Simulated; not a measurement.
Reactions of CH8BNSSi, SMILES `N[SiH2]CBS`.

Calculated with an electronic-structure code (gas phase, PBE0-D4/def2-TZVP geometries, no zero-point term in ΔE). CBS: MP2 limit from def2 TZ/QZ plus the TZ coupled-cluster correction, frozen cores. This one scheme is used for every species. Elements past krypton have def2 core potentials. For Se, Te outer-core shells are correlated without core-valence functions, which leaves a few kJ/mol of doubt a bond. Scalar relativity is left out up to krypton. Each species was taken in one conformer, which may not be the lowest.

Question: Order these by ΔE at CCSD(T)/CBS, lowest first. (Best estimate.)
A. `N[SiH2]CBS` + `N[SiH2][SiH2][SeH]` → `SB[SiH2][SeH]` + `N[SiH2]C[SiH2]N`
B. `N[SiH2]CBS` + `CCC(O)(F)F` → `N[SiH2]C(O)(F)F` + `CCCBS`
C. `N[SiH2]CBS` + `[SiH3][SiH2]BCl` → `N[SiH2]CBCl` + `[SiH3][SiH2]BS`
D. `N[SiH2]CBS` + H₂Te → `N[SiH2][TeH]` + `CBS`
E. `N[SiH2]CBS` + `C[SiH2]O` → `C[SiH2]O[SiH2]N` + `CBS`
F. `N[SiH2]CBS` + `[AlH2][SH]` → `[AlH2][S]BS` + `C[SiH2]N`
G. `N[SiH2]CBS` + `O[SiH2]F` → `F[SiH2]OBS` + `C[SiH2]N`

Answer: E (-26.8 kcal/mol), G (-21.5 kcal/mol), D (-11.9 kcal/mol), F (-8.3 kcal/mol), C (-3.3 kcal/mol), A (+4.1 kcal/mol), B (+18.5 kcal/mol).

Largest T1 diagnostic: 0.016, for `[SiH3][SiH2]BS`.

Wall times of runs on species here: PBE0-D4/def2-TZVP vibrational analysis (10 runs), 1.5 s to 3.2 min each. They ran on 2 to 4 threads of various Arm Neoverse and Intel Xeon processors (where recorded). Some shared hosts; development build.
